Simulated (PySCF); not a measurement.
**EPR parameters of C8H6F**

Compound: C₈H₆F (doublet state).
Atom-mapped SMILES: `[F:1][C:2]1=[CH:3][C@@H:4]2[C:5]3[CH:6]=[CH:7][C@H:8]1[C@H:9]23` (hydrogens: H10 on C3; H11 on C4; H12 on C6; H13 on C7; H14 on C8; H15 on C9)

Cartesian coordinates in Å at the GFN2-xTB level; atoms count from 1:
```xyz
15
C8H6F angstrom
F      0.4926    2.5807   -0.1124
C      0.5868    1.2516    0.0418
C      1.4139    0.4401   -0.6191
C      1.1861   -0.9430   -0.1752
C     -0.2239   -1.4677   -0.3131
C     -1.3358   -0.7319   -0.8448
C     -1.5434    0.3687   -0.0974
C     -0.4247    0.5303    0.9111
C      0.1958   -0.8675    0.9762
H      2.1376    0.7305   -1.3571
H      2.0033   -1.6480   -0.1748
H     -1.8959   -1.0274   -1.7129
H     -2.2582    1.1495   -0.2910
H     -0.6786    1.0324    1.8413
H      0.3399   -1.3903    1.9056
```

The hyperfine couplings belong to this conformer and change with its torsions.

Theory: UKS B3LYP, pcH-1 on C F H, non-relativistic, mean-field spin-orbit, GIAO in PySCF. Geometry: GFN2-xTB, one conformer, isolated molecule. Couplings are sensitive to structure, and on GFN2-xTB geometries they can be far from those on DFT ones. The SCF solution wasn't tested for stability.

```
g1, g2, g3        : 2.00204, 2.00295, 2.00339
g_iso             : 2.00279
Form of g         : rhombic: the two nearest values differ by 32 % of g3 − g1
⟨S²⟩              : 0.7576 (exact 0.7500)
α and β electrons : 32, 31
Total energy      : -408.15042 Eh
```

Isotropic coupling and dipolar principal values T1 to T3, in 10⁻⁴ cm⁻¹ (1 × 10⁻⁴ cm⁻¹ = 2.998 MHz):

```csv
atom,isotope,a_iso,T1,T2,T3,Mulliken spin population
F1,19F,13.2,-8.1,-7.7,15.8,0.01
C2,13C,15.8,-1.6,-1.1,2.7,0.06
C3,13C,4.1,-1.6,0.0,1.6,-0.01
C4,13C,-0.5,-1.9,-0.7,2.6,0.00
C5,13C,119.0,-22.5,-21.1,43.6,0.86
C6,13C,0.2,-4.9,0.7,4.2,-0.10
C7,13C,11.6,-4.4,-3.5,7.9,0.16
C8,13C,5.3,-1.2,-0.6,1.8,0.01
C9,13C,-6.3,-1.5,-0.6,2.1,-0.02
H10,1H,0.3,-0.7,-0.2,0.9,0.00
H11,1H,12.8,-2.1,-1.3,3.4,0.01
H12,1H,7.2,-1.8,-1.0,2.9,0.01
H13,1H,-0.4,-2.3,-0.5,2.8,0.00
H14,1H,-0.1,-0.8,-0.7,1.5,0.00
H15,1H,18.6,-1.8,-1.3,3.1,0.02
```

Largest spin populations (Mulliken): C5 (+0.86), C7 (+0.16) and C6 (-0.10). The positive populations add up to 1.14 and the negative ones to -0.14, together 2S = 1. The angles at C5 add up to 295.9°, so it is pyramidal.

Under fast tumbling the dipolar parts average out, and these isotropic splittings remain: 1 × 1H (H15, I = 1/2, 2 lines) with 1.98 mT, 1 × 19F (F1, I = 1/2, 2 lines) with 1.41 mT, 1 × 1H (H11, I = 1/2, 2 lines) with 1.37 mT, 1 × 1H (H12, I = 1/2, 2 lines) with 0.77 mT, 1 × 1H (H13, I = 1/2, 2 lines) with 0.05 mT and 1 × 1H (H10, I = 1/2, 2 lines) with 0.04 mT.

The 13C coupling of C5 (356.8 MHz) shows only in satellite lines or after enrichment, since that isotope makes up about 1.07 % of natural carbon.

Examples of negative spin density at the nucleus (bohr⁻³): C9 (-0.0168) and C4 (-0.0014).

Run time: the PySCF run behind this (15 atoms in its input) took 2.9 min (wall time) on one thread of Intel Xeon at 2.5 GHz, with a peak memory of 1 GiB. The host was shared with other jobs.
